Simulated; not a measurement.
The rhodium ion Rh4+, 41 electrons, occupied as [Kr] 4d5.

Method: Dirac Kohn-Sham, revPBE, spin-unpolarised, spherical densities, point nucleus; open shells are shared between the two j in proportion to 2j + 1; computed with a radial shooting solver on a logarithmic mesh with Libxc functionals.

Energy parts (eV):
total: -130106.974
kinetic: 135653.537
electron-nucleus: -312792.761
Hartree: 50768.630
exchange-correlation: -3736.379

Orbitals (lengths in bohr, moments of r in powers of bohr; <r^-3> diverges for s and p1/2; r(max) is where P^2 peaks; r(90%) holds 90 % of the orbital's charge):
orbital,occ.,eigenvalue (eV),r(90%),<r^2>,<r^-3>,r(max),small-component weight
1s1/2,2,-23081.83,0.0585,0.001438,-,0.02117,2.71e-02
2s1/2,2,-3392.441,0.219,0.02368,-,0.1199,5.62e-03
2p1/2,2,-3144.604,0.197,0.01777,-,0.09295,5.63e-03
2p3/2,4,-3000.006,0.204,0.01911,3020,0.09702,5.42e-03
3s1/2,2,-650.8563,0.576,0.1744,-,0.3515,1.55e-03
3p1/2,2,-553.9284,0.578,0.1706,-,0.3382,1.50e-03
3p3/2,4,-529.0311,0.593,0.1800,528.1,0.3479,1.44e-03
3d3/2,4,-357.6691,0.585,0.1620,79.72,0.2897,1.33e-03
3d5/2,6,-352.7559,0.590,0.1649,75.44,0.2925,1.31e-03
4s1/2,2,-134.9525,1.40,1.056,-,0.8781,3.88e-04
4p1/2,2,-105.0071,1.52,1.218,-,0.9211,3.39e-04
4p3/2,4,-100.9057,1.56,1.281,87.25,0.9445,3.25e-04
4d3/2,2,-54.8391,1.99,1.971,8.922,1.085,2.19e-04
4d5/2,3,-54.3012,2.00,2.004,8.410,1.094,2.16e-04

The highest occupied level is 4d5/2 at -54.301 eV. The density falls to 0.001 e/bohr^3 at r = 2.98 bohr. Summed over all electrons, <r^2> = 22.84 bohr^2, which gives a Langevin (diamagnetic) susceptibility term of -18.1 x 10^-6 cm^3/mol. For comparison, the ionisation energy in NIST's Atomic Spectra Database is 63 eV (theoretical). In exact Kohn-Sham theory the highest level is minus the ionisation energy, but local and semilocal functionals leave it too shallow, through self-interaction and a potential that decays too fast; potentials with the right tail come closer.

Beside tabulated values, note that spin-unpolarised runs miss the spin-polarisation part of the exchange energy of open shells.

Timing: the run behind this needed 0.11 s on one thread (processor not recorded).
